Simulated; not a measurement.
Gas-phase electronic energies from the program, PBE0-D4/def2-TZVP geometries. CBS: MP2 limit from def2 TZ/QZ plus the TZ coupled-cluster correction, frozen cores. This one scheme is used for every species. Functionals use def2-TZVPP. Each species was taken in one conformer, which may not be the lowest.

Consider the redistribution: `FBC(F)Cl` + `O[SiH]` → `OBC(F)Cl` + `F[SiH]`.

`FBC(F)Cl`:

```xyz
7

F    -1.200   -0.963    1.177
B    -0.383    0.012    0.837
C     0.435   -0.133   -0.505
F     1.615    0.533   -0.525
Cl   -0.748    0.693   -1.583
H    -0.299    0.990    1.515
H     0.580   -1.133   -0.916
```

`O[SiH]`:

Z-matrix (Å, degrees):
```
O
Si 1 1.657
H 1 0.961 2 114.2
H 2 1.532 1 94.4 3 180.0
```

`OBC(F)Cl`:

```xyz
8

O    -0.010    0.126   -1.720
B    -0.614    0.271   -0.533
C     0.111   -0.256    0.779
F     1.224   -1.004    0.472
Cl    0.623    1.218    1.647
H     0.838   -0.331   -1.653
H    -1.678    0.807   -0.473
H    -0.495   -0.831    1.481
```

`F[SiH]`:

Z-matrix (Å, degrees):
```
Si
F 1 1.612
H 1 1.541 2 96.3
```

```tsv
species	r2SCAN0 energy (Eh)
`FBC(F)Cl`	-724.02379
`O[SiH]`	-365.86221
`OBC(F)Cl`	-700.00448
`F[SiH]`	-389.89274
```

**Question.** Work out ΔE.

**Answer.** ΔE = (-700.00448) + (-389.89274) − (-724.02379) − (-365.86221) = -0.01122 Eh = -0.31 eV. CCSD(T)/CBS gives -0.36 eV.

Largest T1 diagnostic among the species: 0.016.

Leaving LDA and LC-ωPBE aside and taking each functional with its dispersion term where it has one, the values, not all of them listed here, spread over 0.07 eV, from CAM-B3LYP-D4 to r2SCAN-D4.

Wall-clock times of runs on species here (3 to 8 atoms): PBE0-D4/def2-TZVPP single point (4 runs), 0.3 to 3.6 s each; B3LYP-D4/def2-TZVPP single point (4 runs), 0.4 to 5.5 s each; PBE0-D4/def2-TZVP relaxation (4 runs), 2.1 to 43 s each; PBE0-D4/def2-TZVP vibrational analysis (4 runs), 3.7 s to 2.3 min each. They ran on 2 to 4 threads of Arm Neoverse V1 or Arm Neoverse V2 (where recorded). Some hosts were shared, so the times are rough. The program was a development build.
